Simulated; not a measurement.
Ra+, configuration [Hg] 6p5 7s2 (not the ground configuration). Method: Dirac Kohn-Sham, revPBE, spin-unpolarised, spherical densities, finite nucleus; open shells fill j = l - 1/2 first; Fermi nuclear charge, rms radius 5.7211 fm; computed with a radial shooting solver on a logarithmic mesh with Libxc functionals.

Unscreened Slater integrals over Kohn-Sham orbitals (cm^-1). Large and small components are both included.

F0(7s1/2,7s1/2): 48474
F0(7s1/2,6p3/2): 58428
G1(7s1/2,6p3/2): 7143.8
F0(7s1/2,6p1/2): 59357
G1(7s1/2,6p1/2): 4629.3
F0(7s1/2,6s1/2): 60207
G0(7s1/2,6s1/2): 2716.0
F0(6p3/2,6p3/2): 93783
F2(6p3/2,6p3/2): 51287
F0(6p3/2,6p1/2): 98897
G2(6p3/2,6p1/2): 51758
F0(6p3/2,6s1/2): 103530
G1(6p3/2,6s1/2): 61921
F0(6p1/2,6p1/2): 105340
F0(6p1/2,6s1/2): 111360
G1(6p1/2,6s1/2): 76004
F0(6s1/2,6s1/2): 118890

Cost: the calculation behind this took 0.23 s of wall time on one thread (processor not recorded).
